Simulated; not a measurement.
Species: At I. Configuration: [Xe] 4f14 5d10 6s1.5 6p5.5 (fractional occupations, a model configuration).

Calculated with a radial shooting solver on a logarithmic mesh with Libxc functionals: Dirac Kohn-Sham, PBE, spin-unpolarised, spherical densities, finite nucleus; open shells fill j = l - 1/2 first; Fermi nuclear charge, rms radius 5.5391 fm.

Energy parts (eV):
total: -623666.52
kinetic: 735258.84
electron-nucleus: -1585900.41
Hartree: 238282.66
exchange-correlation: -11307.62

Orbitals (lengths in bohr, moments of r in powers of bohr):
orbital  occ.  eigenvalue (eV)       <r^4>  small-component weight
1s1/2       2        -95671.82   2.957e-07                1.06e-01
2s1/2       2        -17329.69  0.00004170                2.46e-02
2p1/2       2        -16674.37  0.00002434                2.48e-02
2p3/2       4        -14074.67  0.00004102                2.15e-02
3s1/2       2        -4228.036    0.001496                8.34e-03
3p1/2       2        -3929.126    0.001286                8.30e-03
3p3/2       4        -3343.093    0.001886                7.36e-03
3d3/2       4        -2853.196    0.001222                7.25e-03
3d5/2       6        -2729.948    0.001368                7.00e-03
4s1/2       2        -996.0507     0.03197                2.92e-03
4p1/2       2        -864.4955     0.03331                2.82e-03
4p3/2       4        -718.1526     0.04774                2.46e-03
4d3/2       4        -504.1212     0.05336                2.26e-03
4d5/2       6        -476.8270     0.05924                2.17e-03
4f5/2       6        -197.9536     0.07887                1.81e-03
4f7/2       8        -191.4596     0.08332                1.78e-03
5s1/2       2        -186.2282      0.6935                8.35e-04
5p1/2       2        -139.1840      0.8968                7.46e-04
5p3/2       4        -109.3821       1.331                6.29e-04
5d3/2       4         -42.3456       3.131                4.42e-04
5d5/2       6         -38.4239       3.603                4.16e-04
6s1/2     1.5         -19.5909       27.98                1.51e-04
6p1/2       2          -9.1481       66.52                1.01e-04
6p3/2     3.5          -6.1242       124.6                7.41e-05

The highest occupied level is 6p3/2 at -6.124 eV. The electron density at the nucleus is 3.503e+06 e/bohr^3. The density falls to 0.001 e/bohr^3 at r = 4.68 bohr. Summed over all electrons, <r^2> = 77.23 bohr^2, which gives a Langevin (diamagnetic) susceptibility term of -61.2 x 10^-6 cm^3/mol.

Timing: the calculation behind this took 0.17 s on one thread (processor not recorded).
